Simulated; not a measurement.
Values are calculated unless marked as measured or tabulated.
Species: Cn. Configuration: [Rn] 5f14 6d10 7s2 (a chosen configuration; the ground configuration is not known). Level of theory: scalar-relativistic Kohn-Sham, r2SCAN, spin-unpolarised, spherical densities, finite nucleus; meta-GGA in the generalised Kohn-Sham scheme; Fermi nuclear charge, rms radius 6.07 fm (estimated from 0.836 A^(1/3) + 0.57 fm) (a radial shooting solver on a logarithmic mesh with Libxc functionals).

X-ray form factor f0, the Fourier transform of the density (f0(0) = 112):

sin(theta)/lambda (1/angstrom)  f0 (electrons)
0.05                                   110.612
0.1                                    106.882
0.15                                   101.774
0.2                                     96.202
0.25                                    90.728
0.3                                     85.599
0.4                                     76.554
0.5                                     68.943
0.6                                     62.483
0.8                                     52.203
1                                       44.583
1.25                                    37.689
1.5                                     32.608
2                                       24.845

Timing: the calculation behind this took 0.23 s of wall time on one thread of Arm Neoverse N1. The host was shared, so the time is rough.
